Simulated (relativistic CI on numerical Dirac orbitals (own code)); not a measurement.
Radial Dirac CI calculation of Ds C.

Command:

```sh
python run_levels.py task.json out
```

Input:

```
atom Ds  Z=110  charge=99  electrons=11
nucleus A=282  rms_radius_fm=60.5221
hamiltonian dirac-coulomb  breit=on  qed=on  c_scale=1
orbitals kli  potential=per-configuration
slater_scale 1
correlation none
mixing on
grid step=0.0125 r_max=2
scf mixing=0.4 start=green max_iterations=50 tolerance=2e-08 node_fill=0.05
configurations
  [Ne] 3s
end
```

Output:

```
SCF 1: [Ne] 3s
 iter      energy (Ha)   residual   last orbital (Ha)
    1    -27386.522295   5.39e+00   -772.03148
    2    -27405.688994   3.22e+00   -735.29673
    3    -27416.199693   5.09e-02   -683.26278
    4    -27416.199416   6.23e-03   -683.15771
    5    -27416.200064   6.15e-05   -683.09105
    6    -27416.200068   6.33e-06   -683.09109
    7    -27416.200068   1.64e-07   -683.09104
    8    -27416.200068   3.51e-09   -683.09103
orbital energies (Ha): 1s -6585.3254  2s -1651.3759  2p1/2 -1709.4264  2p3/2 -1365.1002  3s -683.0910
configuration averages (Ha): Dirac-Coulomb, Breit, QED
  3s                          -27416.200068   46.802983   35.247645
levels: no., configuration, term, J, E (cm-1), weight
   1 3s                     2S   1/2              0.0  1.00
lowest total energy -27334.149440 Ha
end: converged
```

Against the reference input this run has: nuclear radius 60.5221 fm. The reference run ends at -28739.555274 Ha with Breit and QED terms. The iteration limit was 50 against 150. With a changed speed of light or nuclear radius the levels are not those of the real ion, and the QED model is not rescaled. This setting is bad on purpose; its numbers may not be properties of the ion.
